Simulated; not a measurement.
V2+, configuration [Ar] 3d3. Calculated with a radial shooting solver on a logarithmic mesh with Libxc functionals: non-relativistic Kohn-Sham, SCAN, spin-polarised, spherical densities, point nucleus; open shells are filled with parallel spins first; meta-GGA in the generalised Kohn-Sham scheme.

Local quantities along the radius. ELF = 1/(1 + alpha^2) is the electron localisation function; alpha = (tau - tau_W)/tau_unif compares the Pauli kinetic energy density with that of the uniform gas (summed over spins); s = |grad rho|/(2 (3 pi^2)^(1/3) rho^(4/3)) is the reduced gradient; r v_xc is r times the local exchange-correlation potential of spin up (hartree bohr, multiplicative part alone); -r V(r) is the screened charge that the Kohn-Sham potential of spin up presents (atomic units).

r (bohr)	ELF	alpha	s	r v_xc	-r V(r)
0.003556	1.000	0.01468	0.3895	-0.1087	22.77
0.004557	1.000	0.01562	0.3954	-0.1295	22.69
0.005839	1.000	0.01691	0.4031	-0.1553	22.59
0.007423	1.000	0.01866	0.4128	-0.1857	22.47
0.009513	1.000	0.02126	0.4258	-0.2236	22.32
0.01219	0.999	0.02513	0.4430	-0.2685	22.11
0.0155	0.999	0.03092	0.4649	-0.3189	21.87
0.01986	0.998	0.04067	0.4950	-0.3775	21.55
0.02545	0.997	0.05779	0.5352	-0.4413	21.14
0.03235	0.992	0.08898	0.5868	-0.5061	20.67
0.04146	0.976	0.1556	0.6556	-0.5773	20.09
0.05312	0.914	0.3073	0.7358	-0.6743	19.42
0.06753	0.708	0.6417	0.7951	-0.7459	18.64
0.08654	0.380	1.277	0.7452	-0.8857	17.78
0.1109	0.269	1.649	0.5141	-0.6531	16.39
0.141	0.417	1.183	0.3164	-0.4568	14.92
0.1807	0.699	0.6569	0.3162	-0.9762	13.99
0.2315	0.830	0.4520	0.4495	-1.033	12.55
0.2943	0.813	0.4797	0.6533	-1.119	11.22
0.3771	0.486	1.029	0.8881	-1.220	9.928
0.4833	0.139	2.492	0.6951	-0.7601	8.094
0.6144	0.327	1.436	0.2278	-0.9678	6.925
0.7873	0.749	0.5796	0.3062	-1.251	5.811
1.009	0.816	0.4743	0.5438	-1.300	4.699
1.283	0.723	0.6194	0.8455	-1.163	3.814
1.644	0.446	1.115	1.298	-1.606	3.851
2.106	0.156	2.330	2.005	-0.5836	2.660
2.677	0.043	4.727	3.107	-0.4704	2.490
3.431	0.009	10.43	5.514	-0.3263	2.330
4.397	0.001	30.90	12.05	-0.1855	2.186

On this mesh the ELF has minima near r = 0.11, 0.48 bohr, which separate the shells, and maxima near 0.26 (0.84), 1.0 (0.82).

Timing: the run behind this took 0.14 s of wall time on one thread (processor not recorded).
